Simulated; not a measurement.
Values are calculated unless marked as measured or tabulated.
Cd4+, 44 electrons, occupied as [Kr] 4d8.

Level of theory: Dirac Kohn-Sham, Wu-Cohen GGA, spin-unpolarised, spherical densities, point nucleus; open shells fill j = l - 1/2 first (a radial shooting solver on a logarithmic mesh with Libxc functionals).

Energy parts (Ry):
| part | energy |
|---|---|
| total | -11181.97717 |
| kinetic | 11726.47233 |
| electron-nucleus | -26958.08429 |
| Hartree | 4354.10093 |
| exchange-correlation | -304.46614 |

Orbitals (lengths in bohr, moments of r in powers of bohr; <r^-3> diverges for s and p1/2; r(90%) holds 90 % of the orbital's charge):
orbital  occ.  eigenvalue (Ry)  <r^-3>      <r^4>     <r^2>  r(90%)  small-component weight
1s1/2       2        -1952.205       -  4.066e-06  0.001250  0.0546                3.10e-02
2s1/2       2        -293.2126       -  0.0007164   0.02038   0.203                6.51e-03
2p1/2       2        -273.2995       -  0.0004647   0.01520   0.182                6.53e-03
2p3/2       4        -259.1518    3751  0.0005391   0.01652   0.189                6.25e-03
3s1/2       2        -57.92087       -    0.03304    0.1469   0.528                1.85e-03
3p1/2       2        -49.93660       -    0.03247    0.1420   0.527                1.79e-03
3p3/2       4        -47.40912   682.0    0.03653    0.1509   0.542                1.72e-03
3d3/2       4        -33.26199   105.6    0.03238    0.1317   0.526                1.60e-03
3d5/2       6        -32.74821   99.15    0.03361    0.1344   0.531                1.58e-03
4s1/2       2        -11.70711       -      1.095    0.8582    1.26                4.88e-04
4p1/2       2         -9.11715       -      1.462    0.9745    1.36                4.32e-04
4p3/2       4         -8.67287   120.0      1.649     1.035    1.40                4.11e-04
4d3/2       4         -4.62761   12.89      4.065     1.537    1.76                2.85e-04
4d5/2       4         -4.56634   12.01      4.231     1.568    1.77                2.80e-04
5s1/2       0         -3.23556       -      36.47     5.047    3.03                1.02e-04
5p1/2       0         -2.59660       -      59.08     6.401    3.43                8.28e-05
5p3/2       0         -2.52994   18.18      64.70     6.710    3.50                7.98e-05

The highest occupied level is 4d5/2 at -62.128 eV. The density falls to 0.001 e/bohr^3 at r = 2.85 bohr.

Run time: the run behind this took 0.17 s of wall time on one thread (processor not recorded).
